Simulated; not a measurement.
Effect of the nuclear size on neutral darmstadtium, [Rn] 5f14 6d9 7s1. All-electron calculation, Dirac Kohn-Sham, BLYP, spin-unpolarised, spherical densities, finite nucleus; open shells fill j = l - 1/2 first; Fermi nuclear charge, rms radius 6.05 fm. Program: a radial shooting solver on a logarithmic mesh with Libxc functionals. The rms radius is varied about that value; shifts are against it.

| rms radius (fm) | total energy shift (eV) | density at nucleus (e/bohr^3) | 1s1/2 shift (meV) | 2s1/2 shift (meV) | 6s1/2 shift (meV) | 6p1/2 shift (meV) | 7s1/2 shift (meV) | 6d5/2 shift (meV) | 7p1/2 (empty) shift (meV) |
|---|---|---|---|---|---|---|---|---|---|
| 5.0052 | -716 | 3.452e+07 | -257000 | -53600 | -258 | -34.5 | -26.4 | 4.73 | -0.934 |
| 5.5257 | -362 | 3.163e+07 | -130000 | -27100 | -130 | -17.5 | -13.3 | 2.39 | -0.474 |
| 6.0522 | 0 | 2.918e+07 | 0.000 | 0.000 | 0.000 | 0.000 | 0.000 | 0.000 | 0.000 |
| 6.3669 | 218 | 2.79e+07 | 78500 | 16300 | 78.4 | 10.6 | 8.01 | -1.44 | 0.288 |
| 7.4563 | 984 | 2.425e+07 | 354000 | 73400 | 353 | 47.9 | 36.0 | -6.51 | 1.31 |

Slopes of the eigenvalues against <r^2> in GHz/fm^2, as finite differences over the two radii next to the reference (eigenvalue slopes, not the field-shift constants of lines): 1s1/2 5050000, 2s1/2 1050000, 6s1/2 5040, 6p1/2 678, 7s1/2 515, 6d5/2 -92.8, 7p1/2 (empty) 18.4.

Run times: 5 timed runs behind this took 0.16 to 0.17 s of wall time each (median 0.17 s), on one thread (processor not recorded).
